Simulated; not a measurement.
Results of a calculation; reference values are marked as such.
Q: Rf11+, configuration [Xe] 4f14 5d10 5f7 6s1.75 6p6 7p0.25 (fractional occupations, a model configuration). Code: a radial shooting solver on a logarithmic mesh with Libxc functionals. Model: non-relativistic Kohn-Sham, r2SCAN, spin-unpolarised, spherical densities, point nucleus; meta-GGA in the generalised Kohn-Sham scheme; relativity is left out, which matters for an element this heavy. Some entries of the table are withheld. Estimate them.

orbital,occ.,eigenvalue (eV),<1/r> (bohr^-1),<r^2> (bohr^2)
1s,2,-129918.6,103.4,0.0002820
2s,2,-23317.54,(1),0.004289
2p,6,-22651.47,24.71,0.003140
3s,2,-6292.218,9.832,0.02534
3p,6,-5958.617,9.795,0.02299
3d,10,-5335.852,(2),(3)
4s,2,-1856.392,4.577,0.1086
4p,6,-1694.908,4.502,0.1077
4d,10,-1392.596,4.365,0.1038
4f,14,-970.3896,4.168,(4)
5s,2,(5),2.227,0.4203
5p,6,-510.0819,2.147,0.4450
5d,10,-385.8816,1.978,0.5072
5f,7,-230.0925,1.667,0.6811
6s,1.75,-218.6731,1.089,1.605
6p,6,-193.2700,1.028,1.788
6d,0,-149.8362,0.9055,2.280
7s,0,-110.4895,0.6095,5.099
7p,0.25,-100.2639,0.5685,5.798

A: 
(1) 2s <1/r> (bohr^-1): 24.67
(2) 3d <1/r> (bohr^-1): 9.753
(3) 3d <r^2> (bohr^2): 0.01721
(4) 4f <r^2> (bohr^2): 0.09090
(5) 5s eigenvalue (eV): -579.0097

Time and hardware: the calculation behind this needed 0.12 s of wall time on one thread of Arm Neoverse V2. The host was shared with other jobs.
